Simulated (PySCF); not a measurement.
PySCF was given this input:
```python
from pyscf import gto, scf, dft

mol = gto.M(
    atom='''
S    -0.898809    0.026048    0.489599
S     0.897080    0.078396   -0.487181
H    -1.521883   -0.854351   -0.305643
H     1.549552   -0.816755    0.266954
''',
    basis='3-21g',
    charge=0,
    spin=0,
    verbose=4,
)

mf = dft.RKS(mol)
mf.xc = 'wb97x_v'
mf.kernel()
```

Task: Predict the number of basis functions from WB97X-V/3-21G (PySCF).

Result: 30

Task: Predict the Mulliken (on the basis functions themselves) charges in atom order from WB97X-V/3-21G.

Result: S1 -0.11, S2 -0.11, H3 0.11, H4 0.11

Task: Predict the total energy from WB97X-V/3-21G.

Result: -793.4514 Eh

Task: What HOMO energy does WB97X-V/3-21G give?

Result: -10.10 eV

Task: Give the nuclear repulsion energy at the level WB97X-V/3-21G.

Result: 85.5656 Eh

Task: Estimate the HOMO-LUMO gap that WB97X-V/3-21G returns for this input.

Result: 11.24 eV
